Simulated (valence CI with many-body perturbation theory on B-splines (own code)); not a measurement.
## Sensitivity of CI+MBPT for Cm91+

Calculated by valence CI with perturbative core correlation (CI+MBPT): three valence electrons over a frozen Dirac-Fock core [He], a basis of 6 s, 6 p, 5 d, 3 f, 1 g functions for each j, with the one-electron correlation potential Σ1, the two-electron term Σ2, the three-electron term Σ3, Breit, model QED; selected CI, second order for the rest, scaled by the run's own slope (own B-spline code, finite nucleus).

No measured spectrum was set against this ion. As an estimate, large intervals hold to a few tenths of a per cent, small ones and those within an open d or f shell to about a per cent.

The reference run has the lowest level (2s^2 2p1/2) J=1/2 and an ionisation energy of 35201.3 eV. Its largest variational space holds 3124 state functions.

Levels are named by their leading jj configuration (3d3/2^4 stands for four electrons in 3d with j = 3/2), which in mixed levels can hold well under half, so a name can repeat and another be missing. Letters in brackets count levels of one name in rising energy.

Changed runs:
A. shift of the energy in Σ1 (hartree) 0 → -147.267
B. lowest core n in screening and Σ2 1 → 2; scale of Σ1 1 → 0
C. highest l with Σ1, explicit Σ2 and valence Breit (higher l get mean screening factors) 3 → 2
D. start configuration 2s2 2p1 → 2s2 2p2 (bad on purpose)

Excitation energies of the reference run in Ry, and shifts in cm⁻¹:

| Level | Reference | A | C |
| --- | --- | --- | --- |
| (2s 2p1/2^2) J=1/2 | 32.25 | +63 | +161 |
| (2s^2 2p3/2) J=3/2 | 371.06 | -77 | -43 |
| (2s 2p1/2 2p3/2) J=3/2 [a] | 393.89 | -15 | -174 |
| (2s 2p1/2 2p3/2) J=5/2 | 397.01 | -15 | +9.3 |
| (2s 2p1/2 2p3/2) J=3/2 [b] | 405.33 | -15 | +212 |
| (2s 2p1/2 2p3/2) J=1/2 | 405.43 | -15 | +153 |
| (2p1/2^2 2p3/2) J=3/2 | 438.13 | +46 | +152 |
| (2s 2p3/2^2) J=5/2 | 766.38 | -94 | -102 |
| (2s 2p3/2^2) J=1/2 | 778.12 | -94 | +232 |
| (2s 2p3/2^2) J=3/2 | 778.18 | -94 | +209 |
| (2p1/2 2p3/2^2) J=3/2 | 803.62 | -31 | -71 |
| (2p1/2 2p3/2^2) J=5/2 | 805.02 | -31 | +144 |
| Ionisation energy (eV) | 35201.3 | -0.017 | -0.033 |

Run B: It gave no result: the setting left no core shell for the response of the core. The program said: "need at least one array to concatenate".

Run D: It gave no result: the electrons of core and valence do not add up to the charge. The program said: "core and valence hold 6 electrons, the ion has 5".

Cost: 4 of the runs behind this (1 unconverged or failed) lasted 5.4 to 7.3 s of wall time each, on one thread of Arm Neoverse N1. The hosts were shared with other jobs.
